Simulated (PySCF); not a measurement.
Curvature of the energy in the electron number along group 16, charge +1

Calculated with PySCF 2.14, in def2-SVP, non-relativistic, def2-SVP with the def2 core potential (28 electrons), ECP, def2-SVP with the def2 core potential (60 electrons), ECP: one orbital is emptied in steps, and each cell gives the departure of E from the straight line at half an electron, in eV (from a cubic fit). The exact functional gives zero.

```
species   orbital    LDA    PBE  r2SCAN   PBE0  BHandHLYP  LC-wPBE  wB97X   UHF
     O⁺  2p alpha  -2.31  -2.24   -2.00  -1.58      -0.94    -0.92  -0.92  0.38
     S⁺  3p alpha  -1.38  -1.34   -1.22  -0.96      -0.60    -0.24  -0.32  0.17
    Se⁺  4p alpha  -1.26  -1.22   -1.13  -0.88      -0.56    -0.17  -0.25  0.14
    Te⁺  5p alpha  -1.09  -1.06   -0.98  -0.76      -0.49    -0.09  -0.17  0.12
    Po⁺  6p alpha  -1.04  -1.01   -0.93  -0.73      -0.48    -0.07  -0.15  0.10
```

How does the mean departure depend on the functional?

LDA -1.42 eV; PBE -1.37 eV; r2SCAN -1.25 eV; PBE0 -0.98 eV; BHandHLYP -0.61 eV; LC-wPBE -0.30 eV; wB97X -0.36 eV; UHF 0.18 eV. Semilocal functionals are convex (delocalisation error), Hartree-Fock is concave or straight, and exact exchange removes curvature roughly in proportion to its share, so among the functionals the range-separated hybrids usually come closest to zero.

No spin-orbit coupling is included.

Timing: 40 timed runs behind this took 0.02 to 6.7 s of wall time each (median 0.89 s), on one thread of various Arm Neoverse and Intel Xeon processors. The hosts were shared with other jobs.
